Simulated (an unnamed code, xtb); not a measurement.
One start, two levels: [Al(Me)(OiPr)]+, ligands placed rigidly round Al1: linear, second arrangement.

```xyz
16

Al    -0.5002    -1.4515    -0.8899
C     -1.1073    -2.7386    -2.2447
H     -2.2031    -2.7211    -2.2851
H     -0.7644    -3.7451    -1.9763
H     -0.6962    -2.4563    -3.2214
O     -0.0043    -0.4004     0.2165
C      0.4112     0.6394     1.1427
C     -0.6909     1.6784     1.2029
C      1.7315     1.2036     0.6574
H      0.5336     0.1485     2.1120
H     -0.8012     2.1669     0.2361
H     -0.4479     2.4300     1.9497
H     -1.6362     1.2127     1.4761
H      2.4636     0.4070     0.5367
H      1.5984     1.7105    -0.2966
H      2.1133     1.9159     1.3840
```
Charge +1, spin multiplicity 1.

With GFN2-xTB (xtb) the first stationary point (very flat minimum (lowest mode 8 cm⁻¹; its symmetry is not resolved)) lies 0.003 eV below the start; the intended bonds are there, in a shape that is linear; point group C1.

Problem. What does B3LYP (VWN5)-D3(BJ)/def2-TZVP, restricted in the unnamed code give from the same start?

Solution. The same connectivity: the first stationary point (very flat minimum (lowest mode 6i cm⁻¹; its symmetry is not resolved)) lies 0.029 eV below the start; the intended bonds are there, in a shape that is linear; point group C1.
Bond lengths (Å): Al1–C2 1.915, Al1–O6 1.600, C2–H3 1.091, C2–H4 1.092, C2–H5 1.091, O6–C7 1.459, C7–C8 1.514, C7–C9 1.514, C7–H10 1.091, C8–H11 1.092, C8–H12 1.091, C8–H13 1.090, C9–H14 1.090, C9–H15 1.092 (the first ones only); angles (°): C2–Al1–O6 178.8, Al1–C2–H3 109.4, Al1–C2–H4 109.3, Al1–C2–H5 109.4, H3–C2–H4 109.6, H3–C2–H5 109.6, H4–C2–H5 109.6, Al1–O6–C7 174.7, O6–C7–C8 108.5, O6–C7–C9 108.5, O6–C7–H10 104.6, C8–C7–C9 114.2, C8–C7–H10 110.3, C9–C7–H10 110.3 (the first ones only).  Bonds are judged by distance (1.2 times the sum of covalent radii, 1.32 for bridging hydrogen, 1.5 where pieces are held stiffly; atoms across a flat four-ring of two O, N, S or halogen bridges, and doubly bridged s-block atoms, are not joined).
